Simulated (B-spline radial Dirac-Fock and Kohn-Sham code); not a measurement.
Rn⁶⁹⁺: scattering cross sections and density moments

System: Rn⁶⁹⁺, 1s2 2s2 2p6 3s2 3p5.

Method: relativistic Hartree-Fock (Dirac-Fock) wave functions, averaged over the configuration. Computed with a radial B-spline solver.

| Item | Value |
| --- | --- |
| Sum of ⟨r⟩ | 1.558 bohr |
| Sum of ⟨r²⟩ | 0.2210 bohr² |
| Sum of ⟨1/r⟩ | 482.80 per bohr |
| Langevin diamagnetic susceptibility | -0.175 × 10⁻⁶ cm³/mol |
| Lamb shielding (α²/3)Σ⟨1/r⟩ | 8570 ppm |

Coherent scattering is the Thomson cross section weighted by f₀², without anomalous dispersion; incoherent scattering is Klein-Nishina weighted by S. The Lamb formula is the non-relativistic shielding expression. Electron correlation is left out. A dash stands where the photon energy is too low for the impulse approximation behind that column.

```
hν (keV)  coherent (b)  incoherent (b)  incoherent per electron (b)
       1         192.1               –                            –
       5         189.3               –                            –
  8.0478         184.8               –                            –
      30         122.8               –                            –
      50         77.88           3.401                        0.200
     200         12.00           5.250                        0.309
     500         2.491           4.462                        0.262
    1000        0.6787           3.447                        0.203
```

Incoherent scattering overtakes coherent scattering between 200 and 500 keV.
